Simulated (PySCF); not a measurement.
These compounds are isomers of formula C4H9FSi.

A. `C/C([SiH3])=C\CF`
B. `F[C@H]1[C@H](C)C[SiH2]1`
C. `InChI=1S/C4H9FSi/c1-6-2-4(5)3-6/h4,6H,2-3H2,1H3/t4-,6+`
D. SMILES C[C@@H]1[SiH2]C[C@H]1F
E. SMILES C/C([SiH3])=C/CF

Spectrum 1. $^{13}$C{$^{1}$H} NMR (computed): δ 98.0 (CH), 43.1 (CH), 25.9 (CH3), 10.5 (CH2).

Spectrum 2. $^{13}$C{$^{1}$H} NMR (computed): δ 97.8 (CH), 35.1 (CH), 19.3 (CH3), 18.0 (CH2).

Spectrum 3. $^{13}$C{$^{1}$H} NMR (computed): δ 143.4 (CH), 134.6 (C), 89.1 (CH2), 31.2 (CH3).

Spectrum 4. $^{13}$C{$^{1}$H} NMR (computed): δ 151.0 (CH), 136.4 (C), 86.3 (CH2), 20.5 (CH3).

Spectrum 5. $^{13}$C{$^{1}$H} NMR (computed): δ 88.0 (CH), 26.5 (CH2), -1.9 (CH3).

PySCF 2.14.0 with density-fitted response routines calculation with NMR shieldings at PBE0/pcSseg-1/GIAO and coordinates at the GFN2-xTB level; averaged over atoms made equivalent by symmetry, fast rotation or ring inversion, in vacuum, single conformer, no relativistic terms.

Shifts are taken against calculated references (same method and geometry level): $^{13}$C (σ = 186.93 ppm) against TMS. Splittings of carbon signals by F and P are missing where no couplings were computed. Shifts are as computed. Against solution values, carbons near 30 ppm lie about +3 ppm off and those near 130 ppm about +5 ppm. Of 1211 compounds with measured shifts, 218 miss one by over three times the rms of a fit or turn the order of signals round; such compounds aren't used in these exercises.

Which spectrum belongs to which compound?

Results:

1–B, 2–D, 3–E, 4–A, 5–C.

- Spectrum 1 (B): 4 $^{13}$C signals; δC 98.0 is an sp3 CH bonded to F and Si; δC 43.1 is an sp3 CH in a ring.
- Spectrum 2 (D): 4 $^{13}$C signals; δC 97.8 is an sp3 CH bonded to F; δC 19.3 is a methyl carbon.
- Spectrum 3 (E): 4 $^{13}$C signals; δC 143.4 is an alkene CH; δC 134.6 is a fully substituted alkene carbon.
- Spectrum 4 (A): 4 $^{13}$C signals; δC 151.0 is an alkene CH; δC 136.4 is a fully substituted alkene carbon.
- Spectrum 5 (C): 3 $^{13}$C signals; δC 88.0 is an sp3 CH bonded to F; δC -1.9 is a methyl carbon bonded to Si.

Time and hardware: 5 timed runs behind this (PBE0/pcSseg-1 NMR shielding; inputs of 15 atoms) took 16 to 36 s of wall time each (median 21 s), on one thread of Arm Neoverse V1 or Intel Xeon at 2.7 GHz. The hosts were shared with other jobs, which can slow a run.
